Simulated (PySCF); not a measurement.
CH6ClFOSi2, SMILES C[Si@@](O)(Cl)[SiH2]F.

Coordinates come from a B3LYP-D3(BJ)/def2-SVP optimisation. The structure was generated by enumeration; whether it is a known compound was not checked. Other conformers were not sampled.

Two levels are set side by side: PBE/def2-TZVP (PySCF) and HF/def2-TZVP (PySCF). Same geometry, gas phase. Differences are taken from unrounded values.

| quantity | PBE |
|---|---|
| orbital gap (eV) | 5.11 |
| highest occupied level (eV) | -6.79 |
| lowest empty level (eV) | -1.68 |
| dipole moment (D) | 3.09 |
| mean polarisability (bohr³) | 81.7 |

Question: These are the PBE values. What does HF give? (Estimate from the structure and the level; the computed values follow.)

Answer: 
```tsv
quantity	HF	PBE minus HF
orbital gap (eV)	13.43	-8.32
highest occupied level (eV)	-11.00	4.20
lowest empty level (eV)	2.43	-4.12
dipole moment (D)	3.48	-0.39
mean polarisability (bohr³)	71.2	10.5
```

Without exact exchange PBE keeps part of each electron's self-repulsion, which lifts occupied levels and narrows the gap. Loosely held outer electrons make PBE densities more polarisable. Differences between two approximate levels are no errors against the true value.

Rough cost on one machine, each run with all the roots and properties that it gave: HF against PBE about 1/3.
